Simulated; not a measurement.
All-electron atom: Md LXXIX in [Ar] 3d5. Calculated with a radial shooting solver on a logarithmic mesh with Libxc functionals: Dirac Kohn-Sham, PBE, spin-unpolarised, spherical densities, finite nucleus; open shells fill j = l - 1/2 first; Fermi nuclear charge, rms radius 5.89 fm (estimated from 0.836 A^(1/3) + 0.57 fm).

Normalised radial functions P(r) = r R(r) (large component), r in bohr:

r,3s1/2,3p1/2,3d3/2
0.0006167,0.5834,0.1199,0.0002
0.0008493,0.7050,0.1564,0.0004
0.001179,0.8438,0.2061,0.0008
0.001624,0.9866,0.2714,0.0015
0.002236,1.1235,0.3605,0.0029
0.003104,1.2324,0.4861,0.0060
0.004274,1.2684,0.6538,0.0124
0.005886,1.1792,0.8779,0.0258
0.008171,0.8877,1.1707,0.0548
0.01125,0.3511,1.5005,0.1138
0.0155,-0.4270,1.8076,0.2319
0.02151,-1.3127,1.9451,0.4639
0.02963,-1.8804,1.6661,0.8624
0.0408,-1.6237,0.7405,1.4758
0.05664,-0.1857,-0.8630,2.2649
0.07799,1.8531,-2.4902,2.9152
0.1074,3.1494,-3.1889,2.9983
0.1491,2.6893,-2.4422,2.2415
0.2053,1.2535,-1.0898,1.0998
0.2828,0.2852,-0.2461,0.3013
0.3925,0.0236,-0.0208,0.0345

3s1/2: eigenvalue -13066.9 eV, 2 radial nodes at r = 0.0131, 0.0584 bohr, <r> = 0.123 bohr, 90 % of the charge inside 0.181 bohr. 3p1/2: eigenvalue -12722.4 eV, 1 radial node at r = 0.0481 bohr, <r> = 0.114 bohr, 90 % of the charge inside 0.173 bohr. 3d3/2: eigenvalue -10636.8 eV, 0 radial nodes, <r> = 0.113 bohr, 90 % of the charge inside 0.173 bohr.

The run behind this took 0.06 s of wall time on one thread (processor not recorded).
